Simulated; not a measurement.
Spin states of Al(OH)2 ([OH][Al][OH]). Each multiplicity (2, 4) was relaxed separately from this start (or a copy with other small noise):

```xyz
5

Al     0.0346    -0.4768    -0.0523
O      1.2379     0.1357    -1.0368
H      1.8277     0.6075    -1.5748
O     -1.2065    -0.2209     1.0259
H     -1.8937    -0.0454     1.6381
```

Charge 0. Energies are electronic, without zero-point terms. Only these multiplicities were tried. The multiplicity alone is fixed; the spatial state is the one that the search reached.

**Question.** Which multiplicity is lowest with PBE0/def2-TZVP (unrestricted), and by how much?

**Answer.** Doublet < quartet. The doublet lies lowest; the quartet follows 117.2 kcal/mol above it.

```tsv
state	ΔE (kcal/mol)	<S²>	point group	bonding	Hessian
doublet	0.0	0.75	C2v	same bonds, bent, 125°	minimum
quartet	117.2	3.76	C2	same bonds, bent, 73°, with the ligands O···O only 2.20 Å apart	minimum
```

- doublet: distances Al1–O2 1.699 Å, Al1–O4 1.699 Å; angles at Al1 125°.
- quartet: distances Al1–O2 1.845 Å, Al1–O4 1.845 Å; angles at Al1 73°.
